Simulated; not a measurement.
Relative stability

The two ends of one reaction step of CH9NSi2, closed shell (PBE0-D4/def2-TZVP).

A:

| atom | x (Å) | y (Å) | z (Å) |
| --- | --- | --- | --- |
| Si1 | 0.6742 | -0.1858 | 1.5122 |
| N2 | -0.3400 | 1.0857 | 0.3229 |
| C3 | 0.4165 | 1.4873 | -0.8712 |
| H4 | -0.5621 | 1.9006 | 0.8865 |
| H5 | -0.6088 | -0.3941 | 2.3149 |
| Si6 | 0.0743 | -1.9953 | 0.0876 |
| H7 | -1.2216 | 0.6571 | 0.0541 |
| H8 | 1.3804 | 1.8837 | -0.5525 |
| H9 | 0.5957 | 0.6039 | -1.4838 |
| H10 | -0.1204 | 2.2339 | -1.4589 |
| H11 | -0.1145 | -3.2756 | 0.8294 |
| H12 | -1.2222 | -1.7156 | -0.6316 |
| H13 | 1.0484 | -2.2859 | -1.0098 |

B:

```
13
angstrom
Si -0.1286 -0.0047 1.1488
N -0.6207 1.2419 0.0680
C 0.1927 1.6685 -1.0507
H 1.1716 0.3903 1.7634
H -1.1725 -0.1055 2.2054
Si 0.1688 -2.1244 0.1679
H -1.6101 1.3544 -0.0868
H 1.2466 1.6584 -0.7599
H 0.0922 1.0344 -1.9417
H -0.0494 2.6957 -1.3370
H 0.6406 -3.1220 1.1697
H -1.1081 -2.6220 -0.4183
H 1.1770 -2.0652 -0.9287
```

Basis: def2-TZVPP; cores frozen in the correlated methods. B3LYP uses VWN-RPA correlation.

Which structure is lower at CCSD(T), and by how much? (Judge from chemistry; the value comes from the calculation.)

By the calculation: B, by 27.55 kcal/mol (electronic energy, against the other). By their contacts, A is CH₉NSi₂ ([CH3][NH2][SiH][SiH3]) and B is CH₉NSi₂ ([CH3][NH][SiH2][SiH3]).

All methods give the same order:

```json
{"method": "SPW92", "E(B) − E(A) (kcal/mol)": "-23.46"}
{"method": "PBE-D4", "E(B) − E(A) (kcal/mol)": "-24.62"}
{"method": "BLYP-D4", "E(B) − E(A) (kcal/mol)": "-26.26"}
{"method": "r2SCAN-D4", "E(B) − E(A) (kcal/mol)": "-28.93"}
{"method": "B97M-V", "E(B) − E(A) (kcal/mol)": "-26.45"}
{"method": "PBE0-D4", "E(B) − E(A) (kcal/mol)": "-26.77"}
{"method": "B3LYP-D4", "E(B) − E(A) (kcal/mol)": "-28.20"}
{"method": "r2SCAN0-D4", "E(B) − E(A) (kcal/mol)": "-29.51"}
{"method": "BHLYP-D4", "E(B) − E(A) (kcal/mol)": "-30.75"}
{"method": "CAM-B3LYP-D4", "E(B) − E(A) (kcal/mol)": "-30.14"}
{"method": "wB97X-V", "E(B) − E(A) (kcal/mol)": "-30.20"}
{"method": "wB97M-V", "E(B) − E(A) (kcal/mol)": "-26.64"}
{"method": "B2PLYP", "E(B) − E(A) (kcal/mol)": "-29.77"}
{"method": "PBE-QIDH", "E(B) − E(A) (kcal/mol)": "-29.31"}
{"method": "RPA on PBE", "E(B) − E(A) (kcal/mol)": "-26.73"}
{"method": "HF", "E(B) − E(A) (kcal/mol)": "-35.32"}
{"method": "MP2", "E(B) − E(A) (kcal/mol)": "-29.69"}
{"method": "CCSD", "E(B) − E(A) (kcal/mol)": "-28.64"}
{"method": "CCSD(T)", "E(B) − E(A) (kcal/mol)": "-27.55"}
```

No T1 diagnostic of these runs exceeds 0.013.

Labels in which every atom is bracketed show which atoms are joined, not bond orders.

For scale, one of the runs: CCSD(T)/def2-TZVPP, 272 basis functions, launched by `dft run in.yaml --threads 4 --pin off --events-out ev --progress --plain --max-ram 9574MiB`. Time: 2.9 min of wall clock on 4 CPU threads of an Intel Xeon; the host was shared. Peak host memory: 6.8 GiB.
